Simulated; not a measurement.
Q: These are the eigenvalues of the occupied orbitals of an atom or ion with whole-number occupations (eV). Method: scalar-relativistic Kohn-Sham, PBE, spin-unpolarised, spherical densities, point nucleus; computed with a radial shooting solver on a logarithmic mesh with Libxc functionals.

1s: -109299.9
2s: -21952.03
2p: -18774.28
3s: -7063.181
3p: -6169.169
3d: -5372.290
4s: -3128.982
4p: -2806.891
4d: -2492.629

Which element is it, and in what charge state? The configuration may be excited.

A: Z = 89, actinium, charge +46: Ac46+ in [Kr] 4d7. The list shows which subshells hold electrons but not how many an open one holds; the 1s level, -4016.7 hartree, gives Z - s = 89.6 by -(Z - s)^2/2, which with screening and relativity narrows Z to a few neighbours, and the depths of the outer levels then fix element, charge and occupations together.

The calculation behind this took 0.12 s (wall time) on one thread (processor not recorded).
